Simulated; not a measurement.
The structure below was handed to an optimiser as a first guess. [H5O4Si]+ (intended: SMILES O[Si](O)(O)[OH2+]), reference geometry (rough xTB geometry).

```xyz
10

O      0.5450    -0.4142     1.5966
Si     0.3197    -0.0735     0.0653
O      0.2115    -1.2296    -1.0241
O      0.9285     1.3355    -0.3379
O     -1.4442     0.3746    -0.0872
H      0.3440    -1.2215     2.0690
H      0.9023    -1.7739    -1.3922
H      1.7697     1.7102    -0.0836
H     -1.6605     1.3108     0.0313
H     -1.9160    -0.0183    -0.8372
```
Charge +1, spin multiplicity 1.

Method: PBE0/def2-TZVP, restricted.

After 19 energy evaluations the energy has fallen by 0.85 kcal/mol and the intended bonds are there. The end point (C1): minimum.

Final geometry:
Bonds (Å): O1–Si2 1.588, O1–H6 0.961, Si2–O3 1.593, Si2–O4 1.590, Si2–O5 1.807, O3–H7 0.960, O4–H8 0.961, O5–H9 0.969, O5–H10 0.970; angles (°): Si2–O1–H6 125.1, O1–Si2–O3 120.1, O1–Si2–O4 112.8, O1–Si2–O5 104.0, O3–Si2–O4 117.9, O3–Si2–O5 94.1, O4–Si2–O5 102.8, Si2–O3–H7 125.1, Si2–O4–H8 123.6, Si2–O5–H9 122.6, Si2–O5–H10 118.6, H9–O5–H10 111.8.

Bonds are judged by distance (1.2 times the sum of covalent radii, 1.32 for bridging hydrogen, 1.5 where pieces are held stiffly; atoms across a flat four-ring of two O, N, S or halogen bridges, and doubly bridged s-block atoms, are not joined).
